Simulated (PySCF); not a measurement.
**Ionisation energy of Pu⁶⁹⁺ by level of theory**

Pu⁶⁹⁺ [Ar] 3d7 [3d3/2^4 3d5/2^3, M_J = 9/2] → Pu⁷⁰⁺ [Ar] 3d6 [3d3/2^4 3d5/2^2, M_J = 4], as a difference of total energies. All numbers are calculated (PySCF 2.14, the two-component X2C-1e Hamiltonian, in an even-tempered Gaussian basis (15 s from 25 bohr⁻², ratio 2.8; 13 p from 32 bohr⁻², ratio 2.8; 8 d from 32 bohr⁻², ratio 2.8; 3 f from 110 bohr⁻², ratio 3)). Correlated levels: [Ne] frozen; the 72 highest virtual spinors dropped. "Screened" scales the spin-orbit matrix elements by Boettger's factors to mimic the two-electron term; Breit and QED terms are absent.

```json
{"method": "GHF (spin-free)", "ionisation energy (eV)": "8437.8"}
{"method": "GMP2 (spin-free)", "ionisation energy (eV)": "8438.7"}
{"method": "GHF (screened spin-orbit)", "ionisation energy (eV)": "8362.8"}
{"method": "GMP2 (screened spin-orbit)", "ionisation energy (eV)": "8363.0"}
```

Breit and QED terms and the two-electron picture change are absent.

The spin-free rows relax to the high-spin LS determinant and lack the spin-orbit shift.

The labels give the starting determinants; with spin-orbit coupling the two ends relaxed to ⟨J²⟩ = 24.75, ⟨L²⟩ = 16.70, ⟨S²⟩ = 2.51 and ⟨J²⟩ = 20.00, ⟨L²⟩ = 13.95, ⟨S²⟩ = 2.75.

For comparison: 8360 ± 50 eV (theoretical estimate listed by NIST; NIST Atomic Spectra Database, ionization energies).
